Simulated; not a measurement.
Reactions of CH₈N₂OSi (`CN[SiH](N)O`).

Isolated molecules relaxed with PBE0-D4/def2-TZVP; ΔE leaves out vibrations. CCSD(T)/CBS is the MP2 limit (def2-TZVPP, def2-QZVPP) plus CCSD(T) − MP2 in def2-TZVPP, frozen cores. This one scheme is used for every species. Functionals use def2-TZVPP. No spin–orbit coupling; open shells (•) take unrestricted orbitals. One conformer a species, not always the lowest.

```
                                                        reaction  ωB97X-V (kJ/mol)  HF/CBS(def2) (kJ/mol)  PBE-D4 (kJ/mol)  CCSD(T)/CBS(def2) (kJ/mol)
     `CN[SiH](N)O` + `CCBB[SiH3]` → `CN[SiH](N)[SiH3]` + `CCBBO`                -3                      8              -12                           0
                       `CN[SiH](N)O` + H₂S → `CN[SiH](N)S` + H₂O                45                     62               32                          41
                 `CN[SiH](N)O` + SiH₄ → `CN[SiH](N)[SiH3]` + H₂O               127                    154              104                         125
                     `CN[SiH](N)O` → `[CH3]`• + `[NH][SiH](N)O`•               407                    255              400                         408
                       `CN[SiH](N)O` + NH₃ → `CN[SiH](N)N` + H₂O                50                     57               46                          47
 `CN[SiH](N)O` + `N[Si](O)(F)F` → `CN[SiH](O)O` + `N[Si](N)(F)F`               -10                    -11               -9                          -9
`CN[SiH](N)O` + `N[SiH](O)O` → `N[Si@H](O)O[Si@@H](N)O` + CH₃NH₂               -69                    -80              -62                         -69
                  `CN[SiH](N)O` + CH₃OH → `CO[SiH](N)O` + CH₃NH₂               -45                    -56              -39                         -45
                       `CN[SiH](N)O` + CH₄ → `CN[SiH](C)O` + NH₃                70                     80               64                          70
```

Largest T1 diagnostic: 0.014, for `[NH][SiH](N)O`•.

Wall times of runs on species here (3 to 15 atoms): PBE-D4/def2-TZVPP single point (22 runs), 0.2 to 11 s each on 2 to 4 threads, plus one NVIDIA H100 GPU for 2 of the runs; PBE0-D4/def2-TZVP relaxation (22 runs), 0.6 s to 2.1 min each on 2 to 4 threads, plus one NVIDIA H100 GPU for 2 of the runs. They ran on various AMD EPYC and Arm Neoverse processors (where recorded). Some hosts and some GPUs were shared with other jobs. The program was a development build.
